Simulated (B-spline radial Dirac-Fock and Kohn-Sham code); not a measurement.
**Diagram lines of Ds³⁹⁺**

System: the Ds³⁹⁺ ion, configuration [Xe] 4f14 5d3 (predicted ground configuration).

Input of the calculation (task.json; shells as n, l, electrons):

```json
{"items": [{
  "Z": 110,
  "q": 39,
  "cfg": [[1, 0, 2], [2, 0, 2], [2, 1, 6], [3, 0, 2], [3, 1, 6], [3, 2, 10], [4, 0, 2], [4, 1, 6], [4, 2, 10], [4, 3, 14], [5, 0, 2], [5, 1, 6], [5, 2, 3]],
  "A": 282,
  "rrms": 6.0522,
  "do": ["binding"]
}]}
```

Command: `python xray_run.py task.json out`

Method: multi-electron Dirac-Fock with separately optimised hole states, Breit and Lamb-shift corrections added in first order. Computed with a B-spline atomic structure program. A line energy is the difference of two single-hole energies; the list is a selection of electric-dipole transitions between resolved j subshells. The model has no electron correlation.

```csv
line,energy (eV),wavelength (Å)
Kβ2',179844.0,0.068940
Kβ2'',179163.2,0.069202
Kβ1,174659.0,0.070986
Kβ3,172310.9,0.071954
Kα1,155597.1,0.079683
Kα2,145940.4,0.084955
Lγ4,36606.2,0.33870
Lγ3,34977.5,0.35447
Lγ2,34296.7,0.36150
Lγ1,34276.8,0.36171
Lγ5,32980.8,0.37593
Lβ3,29792.5,0.41616
Lβ1,29481.2,0.42055
Lβ4,27444.4,0.45177
Lη,25867.8,0.47930
Lβ7,25534.5,0.48556
Lβ2,24734.0,0.50127
Lβ15,24620.2,0.50359
Lβ6,23324.1,0.53157
Lα1,20232.2,0.61281
```
